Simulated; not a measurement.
A set of 12 reactions (ligand exchange), with CCSD(T)/CBS values in kJ/mol:

```json
{"reaction": "`C=C[Si](O)(O)C=C` + NH₃ → `C=C[Si](N)(O)O` + `C=C`", "ΔE": "-60.5"}
{"reaction": "`N[Si](N)([SiH3])[SiH3]` + `[NH2][SbH2]` → `[SiH3][NH][SbH2]` + `N[SiH](N)[SiH3]`", "ΔE": "-61.6"}
{"reaction": "`O[SiH2][SiH2][GeH3]` + `OB(O)O` → `OB(O)[O][GeH3]` + `O[SiH2][SiH3]`", "ΔE": "-1.3"}
{"reaction": "`N[B]([SiH3])[SbH2]` + `[AlH2][SeH]` → `[AlH2][Se][SiH3]` + `N[BH][SbH2]`", "ΔE": "-75.3"}
{"reaction": "`C[CH](S)[SbH2]` + CH₃SH → `C[S][SbH2]` + `CCS`", "ΔE": "-67.8"}
{"reaction": "`[OH][GeH2][NH][SiH3]` + `N[SiH](O)Cl` → `[OH][GeH2][NH][SiH](O)Cl` + `N[SiH3]`", "ΔE": "-5.9"}
{"reaction": "`[GaH2][GeH3]` + CH₃OH → `C[O][GaH2]` + GeH₄", "ΔE": "-32.4"}
{"reaction": "`F[SiH2]OP` + `NCS` → `NCSP` + `O[SiH2]F`", "ΔE": "-42.4"}
{"reaction": "`[OH][GeH2][NH][SiH3]` + `[OH][Al]([OH])[Br]` → `[OH][Al]([Br])[O][SiH3]` + `[NH2][GeH2][OH]`", "ΔE": "-43.8"}
{"reaction": "`NN[SiH3]` + `[OH][GeH2][F]` → `[F][GeH2][O][SiH3]` + `NN`", "ΔE": "-60.3"}
{"reaction": "`[CH3][GaH][CH2]F` + `N=C[SiH3]` → `[CH3][GaH]/[N]=C\\[SiH3]` + `CF`", "ΔE": "-61.9"}
{"reaction": "`N=[CH][GaH][OH]` + H–F → `[OH][GaH][F]` + `C=N`", "ΔE": "-104.5"}
```

Isolated molecules relaxed with PBE0-D4/def2-TZVP; ΔE leaves out vibrations. CCSD(T)/CBS adds triple-zeta CCSD(T) − MP2 to the extrapolated MP2 energy (def2 sets, frozen cores). This one scheme is used for every species. DFT in def2-TZVPP. B3LYP here is the variant with VWN-RPA as its local correlation; programs differ in this. def2 core potentials past Kr. For Br, Ga, Ge, Sb, Se outer-core shells are correlated without core-valence functions, which leaves a few kJ/mol of doubt a bond. Scalar relativity is left out up to krypton. One conformer a species, not always the lowest.

Task: Give the mean, mean absolute and largest difference (level minus CCSD(T)/CBS, kJ/mol) for: PBE-D4, PBE0-D4, B3LYP-D4, ωB97X-V, ωB97M-V, B2PLYP, PBE, r2SCAN, HF/def2-TZVPP, MP2/def2-TZVPP, CCSD/def2-TZVPP, MP2/def2-QZVPP, SCS-MP2/def2-QZVPP, MP2/CBS(def2). (Best estimate.)

Result: The calculation gave: 
| level | mean | mean absolute | largest |
| --- | --- | --- | --- |
| PBE-D4 | 5.0 | 9.3 | 25.2 |
| PBE0-D4 | 3.1 | 6.5 | 16.8 |
| B3LYP-D4 | -1.2 | 3.3 | -7.8 |
| ωB97X-V | -0.8 | 3.6 | -12.0 |
| ωB97M-V | -0.5 | 3.0 | -7.5 |
| B2PLYP | -3.3 | 4.2 | -13.4 |
| PBE | 4.4 | 8.8 | 23.7 |
| r2SCAN | -1.7 | 4.7 | -11.2 |
| HF/def2-TZVPP | -10.1 | 15.5 | -32.3 |
| MP2/def2-TZVPP | -2.9 | 4.5 | -8.2 |
| CCSD/def2-TZVPP | -1.1 | 3.5 | 8.8 |
| MP2/def2-QZVPP | -2.9 | 3.9 | -9.0 |
| SCS-MP2/def2-QZVPP | -4.3 | 5.5 | -12.2 |
| MP2/CBS(def2) | -2.4 | 3.4 | -8.9 |

The largest T1 diagnostic in the set is 0.015, for `[CH3][GaH]/[N]=C\[SiH3]` (customary mark 0.02).

CCSD(T)/CBS is a level of theory with its own doubt, and the functionals carry their triple-zeta basis error, so these figures describe this set and don't rank the functionals.

Wall times of runs on species here (2 to 15 atoms): PBE-D4/def2-TZVPP single point (47 runs), 0.2 to 4.5 s each on 2 to 4 threads, plus one NVIDIA H100 GPU for 5 of the runs; B3LYP-D4/def2-TZVPP single point (47 runs), 0.25 to 7.5 s each on 2 to 4 threads, plus one NVIDIA H100 GPU for 5 of the runs; B97M-V/def2-TZVPP single point (37 runs), 0.45 to 18 s each on 2 to 4 threads; MP2/def2-QZVPP single point (35 runs), 4.2 to 31 s each on 2 to 4 threads, plus one NVIDIA H100 GPU for 5 of the runs; CCSD(T)/def2-TZVPP single point (47 runs), 0.25 s to 3.3 min each on 2 to 4 threads, plus one NVIDIA H100 GPU for 8 of the runs; PBE0-D4/def2-TZVP vibrational analysis (37 runs), 1.2 s to 3.3 min each on 2 to 4 threads. They ran on various AMD EPYC, Arm Neoverse and Intel Xeon processors (where recorded). Some hosts and some GPUs were shared, so the times are rough. The program was a development build.
